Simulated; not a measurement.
Reactions of C2H9InSi, SMILES `C[CH]([SiH3])[InH2]`.

Computed with an electronic-structure code on PBE0-D4/def2-TZVP structures; ΔE is electronic, products minus reactants. CCSD(T)/CBS adds triple-zeta CCSD(T) − MP2 to the extrapolated MP2 energy (def2 sets, frozen cores). This one scheme is used for every species. Functionals use def2-TZVPP. B3LYP here is the variant with VWN-RPA as its local correlation; programs differ in this. def2 core potentials past Kr. For In outer-core shells are correlated without core-valence functions, which leaves a few kJ/mol of doubt a bond. Scalar relativity is left out up to krypton. One conformer a species, not always the lowest.

```
                                                                           reaction  CCSD/CBS(def2) (kcal/mol)  B3LYP-D4 (kcal/mol)
                           `C[CH]([SiH3])[InH2]` + `BO` → `BOC(C)[SiH3]` + `[InH3]`                       18.8                 14.5
                                    `C[CH]([SiH3])[InH2]` → `[CH3][InH][CH2][SiH3]`                      -10.9                -10.0
                     `C[CH]([SiH3])[InH2]` + `CCC` → `CC(C)[SiH3]` + `C[CH2][InH2]`                        5.2                  4.1
`C[CH]([SiH3])[InH2]` + `C[N](C)[Zn][OH]` → `C[N](C)[Zn][O][SiH3]` + `C[CH2][InH2]`                      -24.9                -25.1
                       `C[CH]([SiH3])[InH2]` + `BBC` → `BB[CH2][InH2]` + `CC[SiH3]`                       -9.6                 -8.6
     `C[CH]([SiH3])[InH2]` + `C=C(O)[SiH3]` → `C=[C]([SiH3])[InH2]` + `CC(O)[SiH3]`                        3.5                  3.9
           `C[CH]([SiH3])[InH2]` + `NC(O)(O)F` → `OC(O)(F)N[SiH3]` + `C[CH2][InH2]`                       -8.2                 -9.3
                             `C[CH]([SiH3])[InH2]` + H₂ → `[SiH3][CH2][InH2]` + CH₄                      -21.4                -21.5
 `C[CH]([SiH3])[InH2]` + `N[SiH2]O[SiH3]` → `[SiH3]N[SiH2]O[SiH3]` + `C[CH2][InH2]`                      -11.6                -12.8
                         `C[CH]([SiH3])[InH2]` + `FCS` → `FC[S][InH2]` + `CC[SiH3]`                      -27.1                -28.6
```

(1) Give the CCSD(T)/CBS values in the same order. (An estimate is asked.)

Largest T1 diagnostic: 0.016, for `C[N](C)[Zn][OH]`.

Answers

(1) The calculation gave: 19.4, -10.9, 5.3, -23.6, -10.8, 3.9, -7.6, -20.3, -11.0, -26.8 kcal/mol.

Wall times of runs on species here (2 to 15 atoms): PBE0-D4/def2-TZVPP single point (25 runs), 0.05 to 5.5 s each on 2 to 4 threads, plus one NVIDIA H100 GPU for 2 of the runs; B3LYP-D4/def2-TZVPP single point (25 runs), 0.1 to 9.5 s each on 2 to 4 threads, plus one NVIDIA H100 GPU for 2 of the runs; CCSD(T)/def2-TZVPP single point (23 runs), 0.1 s to 6.2 min each on 2 to 4 threads, plus one NVIDIA H100 GPU for one of the runs; PBE0-D4/def2-TZVP vibrational analysis (21 runs), 0.15 s to 4.1 min each on 2 to 4 threads, plus one NVIDIA H100 GPU for one of the runs. They ran on various AMD EPYC, Arm Neoverse and Intel Xeon processors (where recorded). Some hosts and some GPUs were shared, so the times are rough. The program was a development build.
